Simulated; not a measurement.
Program: an electronic-structure code.

input.yaml

```yaml
crystal:
  lattice:
    - [7.398, 0.0, 0.0]
    - [-3.699, 6.406856, 0.0]
    - [0.0, 0.0, 12.0]
  atoms:
    - { symbol: C, position: [0.00661811, 0.00503583, 0.07825041] }
    - { symbol: C, position: [0.22953672, 0.11718098, 0.07837938] }
    - { symbol: C, position: [0.00792628, 0.33805263, 0.07692444] }
    - { symbol: C, position: [0.22585977, 0.44540371, 0.0830072] }
    - { symbol: C, position: [0.00254332, 0.66871063, 0.08313472] }
    - { symbol: C, position: [0.22698279, 0.7846616, 0.10248636] }
    - { symbol: C, position: [0.3429133, 0.00907817, 0.08307846] }
    - { symbol: C, position: [0.5608467, 0.11643136, 0.0768821] }
    - { symbol: C, position: [0.33928078, 0.3373308, 0.07828037] }
    - { symbol: C, position: [0.56218264, 0.44946057, 0.07805593] }
    - { symbol: C, position: [0.34180088, 0.66983682, 0.1023943] }
    - { symbol: C, position: [0.56621011, 0.78575073, 0.0829757] }
    - { symbol: C, position: [0.67358667, 0.00370238, 0.07688073] }
    - { symbol: C, position: [0.89631653, 0.11530561, 0.07485383] }
    - { symbol: C, position: [0.67245488, 0.33916877, 0.07476287] }
    - { symbol: C, position: [0.89518706, 0.45074886, 0.07692054] }
    - { symbol: C, position: [0.67432251, 0.67237035, 0.07828266] }
    - { symbol: C, position: [0.89446905, 0.78211024, 0.07840387] }
    - { symbol: Se, position: [0.28457829, 0.72730045, 0.26604552] }
basis:
  ecutwfc: 420.0
kpoints:
  mp_grid: { grid: [2, 2, 1] }
hamiltonian:
  xc: pbesol
scf:
  occupations: { method: fermi_dirac, width: 0.05 }
  lower_state_search: "off"
  max_iter: 51
neb:
  images: 0
  f_tol: 0.05
  max_iterations: 8
  order_check: false
  spring: 50.0
  optimiser: fire
  final_atoms:
    - { symbol: C, position: [0.00692, 0.00370238, 0.07688073] }
    - { symbol: C, position: [0.22964986, 0.11530561, 0.07485383] }
    - { symbol: C, position: [0.00578821, 0.33916877, 0.07476287] }
    - { symbol: C, position: [0.22852039, 0.45074886, 0.07692054] }
    - { symbol: C, position: [0.00765584, 0.67237035, 0.07828266] }
    - { symbol: C, position: [0.22780238, 0.78211024, 0.07840387] }
    - { symbol: C, position: [0.33995144, 0.00503583, 0.07825041] }
    - { symbol: C, position: [0.56287005, 0.11718098, 0.07837938] }
    - { symbol: C, position: [0.34125961, 0.33805263, 0.07692444] }
    - { symbol: C, position: [0.5591931, 0.44540371, 0.0830072] }
    - { symbol: C, position: [0.33587665, 0.66871063, 0.08313472] }
    - { symbol: C, position: [0.56031612, 0.7846616, 0.10248636] }
    - { symbol: C, position: [0.67624663, 0.00907817, 0.08307846] }
    - { symbol: C, position: [0.89418003, 0.11643136, 0.0768821] }
    - { symbol: C, position: [0.67261411, 0.3373308, 0.07828037] }
    - { symbol: C, position: [0.89551597, 0.44946057, 0.07805593] }
    - { symbol: C, position: [0.67513421, 0.66983682, 0.1023943] }
    - { symbol: C, position: [0.89954344, 0.78575073, 0.0829757] }
    - { symbol: Se, position: [0.61791162, 0.72730045, 0.26604552] }
```

Command:

```bash
$ dft run input.yaml --threads 1 --pin off --max-ram 3072MiB --backend cpu --events-out ev --progress --plain --runs-dir out
```

Question: Does this input run?

Answer: The input was rejected before any iteration.

```
Error: invalid value for `neb.images`: must be ≥ 1; got 0
```

The PBEsol path search behind this (19 atoms in its input) lasted 0.04 s of wall time on one thread of Arm Neoverse V1. The host was shared with other jobs. The program was a development build.
